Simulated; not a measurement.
Reactions of `[BH]`.

Gas-phase electronic energies from the program, PBE0-D4/def2-TZVP geometries. CCSD(T)/CBS is the MP2 limit (def2-TZVPP, def2-QZVPP) plus CCSD(T) − MP2 in def2-TZVPP, frozen cores. Small cases extrapolate CCSD(T) itself. DFT in def2-TZVPP. No spin–orbit coupling; open shells (•) take unrestricted orbitals. Spin–orbit coupling would lower the free atoms: a little for B. Each species was taken in one conformer, which may not be the lowest.

```csv
reaction,MP2/CBS(def2) (eV),PBE0-D4 (eV),ωB97X-V (eV),HF/CBS(def2) (eV),CCSD(T)/CBS(def2) (eV)
`[BH]` → B• + H•,3.55,3.50,3.60,2.67,3.68
`[BH]` + `FC1N=C[SiH2]O1` → `[B]F` + `C1=NCO[SiH2]1`,-3.69,-3.58,-3.50,-3.37,-3.51
`[BH]` + `[CH3]`• → B• + CH₄,-1.31,-1.26,-1.27,-1.02,-1.20
`[BH]` + `ClCC(Cl)Cl` → `[B]Cl` + `ClCCCl`,-2.72,-2.80,-2.71,-2.70,-2.68
```

Largest T1 diagnostic: 0.016, for `[B]Cl`.

Extrapolated directly: `[BH]` → B• + H•; `[BH]` + `[CH3]`• → B• + CH₄.

Wall times of runs on species here: MP2/def2-QZVPP single point (3 runs), 16 to 27 s each. They ran on 4 threads of various Arm Neoverse and Intel Xeon processors. Shared hosts; development build.
